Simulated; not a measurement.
A set of 12 reactions (redistribution), with CCSD(T)/CBS values in kJ/mol:

| reaction | ΔE |
| --- | --- |
| `CB[SiH2]C` + `CCSS[SiH3]` → `CBSCC` + `C[SiH2]S[SiH3]` | -215.9 |
| `NB([SiH3])C[SiH3]` + `CO[Si]O` → `O[Si]O[SiH3]` + `CB(N)C[SiH3]` | -214.1 |
| `[CH3][SnH]([CH3])[SiH3]` + `NB[SiH2]Cl` → `[CH3][SnH]([SiH3])[Cl]` + `C[SiH2]BN` | -17.1 |
| `COB(F)OC` + `[F][ZnH]` → `COB(F)F` + `C[O][ZnH]` | 37.3 |
| `[OH][GeH2][I]` + `NB1C=N1` → `[GeH3][I]` + `NB1N=C1O` | 43.7 |
| `[Cl][Zr]([Cl])([Cl])[Cl]` + `NC[SiH](Cl)I` → `[Cl][Zr]([Cl])([Cl])[I]` + `NC[SiH](Cl)Cl` | -7.7 |
| `[NH2][Al]([Cl])[Br]` + `CB(F)CCl` → `[CH3][Al]([NH2])[Br]` + `FB(Cl)CCl` | 79.0 |
| `C#[C][Hf]([F])([F])[F]` + `C#[C][GaH2]` → `C#[C][Hf]([F])([F])[C]#C` + `[F][GaH2]` | 93.5 |
| `N[Si]1(F)CS1` + `FC=[Se]` → `F[SiH]1CS1` + `NC(F)=[Se]` | 46.9 |
| `OB(F)[SiH3]` + `[AlH2][SiH2][SiH2][SiH3]` → `OB(F)[SiH2][SiH3]` + `[AlH2][SiH2][SiH3]` | 9.6 |
| `[Cl][Zr]([Cl])([Cl])[Cl]` + `[CH3][GeH]([NH2])[F]` → `[F][Zr]([Cl])([Cl])[Cl]` + `[CH3][GeH]([NH2])[Cl]` | -23.0 |
| `C[O][Ge]([OH])([O]C)[O]C` + `C[O][SbH][SiH3]` → `C[O][GeH]([OH])[O]C` + `C[O][Sb]([SiH3])[O]C` | 11.2 |

Calculated with an electronic-structure code (gas phase, PBE0-D4/def2-TZVP geometries, no zero-point term in ΔE). CCSD(T)/CBS is the MP2 limit (def2-TZVPP, def2-QZVPP) plus CCSD(T) − MP2 in def2-TZVPP, frozen cores. This one scheme is used for every species. Functionals use def2-TZVPP. B3LYP here is the variant with VWN-RPA as its local correlation; programs differ in this. Elements past krypton have def2 core potentials. For Br, Ga, Ge, Hf, I, Sb, Se, Sn, Zr outer-core shells are correlated without core-valence functions, which leaves a few kJ/mol of doubt a bond. Scalar relativity is left out up to krypton. One conformer a species, not always the lowest. Close contacts that the SMILES don't draw, and that count in the energies: H···Al 2.01 Å in `[AlH2][SiH2][SiH2][SiH3]`.

(1) Give the mean, mean absolute and largest difference (level minus CCSD(T)/CBS, kJ/mol) for: PBE-D4, r2SCAN-D4, PBE0-D4, B3LYP-D4, ωB97M-V, PBE, r2SCAN, PBE0, B3LYP, HF/def2-TZVPP, SCS-MP2/def2-TZVPP, MP2/def2-QZVPP, SCS-MP2/def2-QZVPP, HF/CBS(def2). (An estimate is asked.)

The largest T1 diagnostic in the set is 0.018, for `[F][ZnH]` (customary mark 0.02).

CCSD(T)/CBS is a level of theory with its own doubt, and the functionals carry their triple-zeta basis error, so these figures describe this set and don't rank the functionals.

Results:

(1) The calculation gave: 
| level | mean | mean absolute | largest |
| --- | --- | --- | --- |
| PBE-D4 | -2.8 | 10.7 | 27.0 |
| r2SCAN-D4 | -3.6 | 5.7 | -19.7 |
| PBE0-D4 | -2.3 | 7.4 | -21.8 |
| B3LYP-D4 | -2.7 | 5.4 | -14.2 |
| ωB97M-V | -2.3 | 3.8 | -13.5 |
| PBE | -4.0 | 10.4 | 26.3 |
| r2SCAN | -4.0 | 5.8 | -20.2 |
| PBE0 | -3.3 | 7.2 | -23.3 |
| B3LYP | -4.5 | 6.6 | -16.6 |
| HF/def2-TZVPP | -4.3 | 10.1 | -26.8 |
| SCS-MP2/def2-TZVPP | -2.0 | 4.5 | -7.9 |
| MP2/def2-QZVPP | -2.2 | 3.8 | -11.5 |
| SCS-MP2/def2-QZVPP | -1.6 | 3.2 | -8.6 |
| HF/CBS(def2) | -4.4 | 10.0 | -26.6 |

Wall times of runs on species here (3 to 18 atoms): PBE-D4/def2-TZVPP single point (47 runs), 0.7 to 12 s each on 2 to 8 threads, plus one NVIDIA H100 GPU for 4 of the runs; r2SCAN-D4/def2-TZVPP single point (47 runs), 1.5 to 15 s each on 2 to 8 threads, plus one NVIDIA H100 GPU for 4 of the runs; B97M-V/def2-TZVPP single point (38 runs), 2 to 25 s each on 2 to 8 threads, plus one NVIDIA H100 GPU for 2 of the runs; CCSD(T)/def2-QZVPP single point (2 runs), 7 to 14 s each on one NVIDIA H100 GPU, with 2 threads; PBE0-D4/def2-TZVP relaxation (47 runs), 4.6 s to 1.7 min each on 2 to 8 threads, plus one NVIDIA H100 GPU for 4 of the runs; PBE0-D4/def2-TZVP vibrational analysis (37 runs), 9.5 s to 9.5 min each on 2 to 8 threads, plus one NVIDIA H100 GPU for one of the runs. They ran on various AMD EPYC, Arm Neoverse and Intel Xeon processors (where recorded). Some hosts and some GPUs were shared, and the program was a development build.
